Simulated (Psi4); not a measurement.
Intended: H4O4Si, charge +1, doublet, at a GFN2-xTB geometry (a state made from the parent by changing its charge; the spin is typed, not shown lowest), HF/def2-SV(P) (Psi4 1.11).

The Psi4 input:
```
memory 20 MB

molecule {
1 2
O     0.79612351    1.18702054   -0.75176812
Si    0.00000000    0.00000000   -0.00000000
O    -1.09252488    0.61684979    1.01679468
O    -0.78224479   -0.91629017   -1.07540277
O     1.07864617   -0.88758016    0.81037621
H     1.06717428    2.05293366   -0.43562356
H    -1.47782413    0.24794093    1.81596436
H    -1.21378610   -0.67784802   -1.90010810
H     1.62443595   -1.62302657    0.51976730
}

set {
  basis def2-sv(p)
  reference uhf
}

energy('scf')
print_variables()
```

Output, abridged:

```
Traceback (most recent call last):
  File "psi4", line 357, in <module>
  File "site-packages/psi4/driver/inputparser.py", line 702, in process_input
  File "__init__.py", line 208, in sub
  File "site-packages/psi4/driver/inputparser.py", line 258, in process_memory_command
  File "site-packages/psi4/driver/p4util/util.py", line 215, in set_memory
psi4.driver.p4util.exceptions.ValidationError: set_memory(): Requested 19.1 MiB (20.0 MB); minimum 250 MiB (263 MB). Please, sir, I want some more.
```

**Question.** What went wrong, and how is it mended?

**Answer.** The memory is far too small. The program stops before any SCF cycle: `psi4.driver.p4util.exceptions.ValidationError: set_memory(): Requested 19.1 MiB (20.0 MB); minimum 250 MiB (263 MB). Please, sir, I want some more.`. Mend: memory 2 GB.
```diff
-memory 20 MB
+memory 2 GB
```
The mended run converges to -590.12732 Eh.
